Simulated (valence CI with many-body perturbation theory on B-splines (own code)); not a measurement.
# Rn IV: calculated level list

Computed by valence CI with perturbative core correlation (CI+MBPT): five valence electrons over a frozen Dirac-Fock core [Xe] 4f14 5d10, a basis of 9 s, 9 p, 8 d, 6 f, 3 g, 1 h functions for each j, with the one-electron correlation potential Σ1, the two-electron term Σ2, the three-electron term Σ3, Breit, model QED; selected CI, second order for the rest, scaled by the run's own slope (own B-spline code, finite nucleus).

No measured levels were compared; by estimate levels hold to about 250 cm⁻¹ or 0.2 % of their energy and the worst to 1 %, as in measured heavy ions of charge 2 to 7; those with d or f electrons hold less well. Core correlation moves these levels by up to 12000 cm⁻¹, and in measured spectra 5 to 20 % of such shifts remained as error; rates that hang on mixing are uncertain with them. Among the levels kept, up to 850 cm⁻¹ of a level comes from second order outside the variational space, and about a tenth of that is noise between levels of different J, which matters for small intervals.

Levels 46 to 56 of 56, with energies above the lowest level, (6s^2 6p1/2^2 6p3/2) J=3/2. "Leading %" is the weight of the configuration and term that name the level; weights of strongly mixed levels are sums over their largest components and can fall short. In the jj column 3d3/2^4 stands for four electrons in 3d with j = 3/2.

```
No.  Configuration  Term     J  E (eV)  Leading %                     Leading jj      g     Second component
 46         6s 6p4    2P   3/2  23.780         47        6s 6p1/2 6p3/2^3 (45 %)  1.209   16 % 6s2 6p2 6d 2D
 47     6s2 6p2 6d    2P   1/2  23.919         34      6s^2 6p3/2^2 6d3/2 (25 %)  1.265       18 % 6s 6p4 2S
 48     5f 6s2 6p2   4G°  11/2  24.114         53  5f7/2 6s^2 6p1/2 6p3/2 (90 %)  1.192  42 % 5f 6s2 6p2 2H°
 49     6s2 6p2 7p   2F°   5/2  24.181         37  6s^2 6p1/2 6p3/2 7p1/2 (92 %)  1.129  31 % 6s2 6p2 7p 2D°
 50     6s2 6p2 6d    2F   7/2  24.279         46      6s^2 6p3/2^2 6d5/2 (94 %)  1.258   39 % 6s2 6p2 6d 4D
 51     5f 6s2 6p2   2F°   7/2  24.287         53  5f7/2 6s^2 6p1/2 6p3/2 (77 %)  1.164  34 % 5f 6s2 6p2 4F°
 52     5f 6s2 6p2   2F°   5/2  24.350         35  5f5/2 6s^2 6p1/2 6p3/2 (80 %)  1.080  21 % 5f 6s2 6p2 4F°
 53     6s2 6p2 7p   4S°   3/2  24.476         20  6s^2 6p1/2 6p3/2 7p1/2 (36 %)  1.215  17 % 5f 6s2 6p2 4D°
 54     6s2 6p2 6d    2G   9/2  24.490         48      6s^2 6p3/2^2 6d5/2 (92 %)  1.221   46 % 6s2 6p2 6d 4F
 55     6s2 6p2 6d    2P   1/2  24.590         44      6s^2 6p3/2^2 6d5/2 (74 %)  1.338   29 % 6s2 6p2 6d 2S
 56     5f 6s2 6p2   4D°   3/2  24.682         26  6s^2 6p1/2 6p3/2 7p1/2 (42 %)  1.255  13 % 6s2 6p2 7p 4S°
```

Cost: the run behind this took 15 min of wall time on one thread of Intel Xeon at 2.3 GHz. The host was shared with other jobs.
